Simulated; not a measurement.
The program was given this input:
Input:
```yaml
crystal:
  periodic: [false, false, false]
  atoms:
    - {symbol: N, position_ang: [0.00000000, 0.00000000, -2.64282274]}
    - {symbol: C, position_ang: [-0.00000000, -0.00000000, -0.07274307]}
    - {symbol: O, position_ang: [0.00000000, 0.00000000, 1.14039827]}
basis:
  gaussian:
    orbitals: def2-SVP
hamiltonian:
  xc: hf
total_charge: -1
scf: {lower_state_search: standard}
magnetization: {spin_polarized: true}
```

Q: What does this run give for the number of basis functions, <S^2>, total energy?

A: 
```
Item                               Result
-------------------------  --------------
number of basis functions              42
<S^2>                               1.956
total energy               -166.816321 Ha
```

The N–C bond of this cyanate anion is stretched to 2.2 times its starting length. The run ends on a broken-symmetry unrestricted solution with 11 spin-up and 11 spin-down electrons, so it is strongly spin-contaminated and not a pure singlet (<S^2> = 0).

A gas-phase anion may not be bound at this level; its values then depend on the basis.
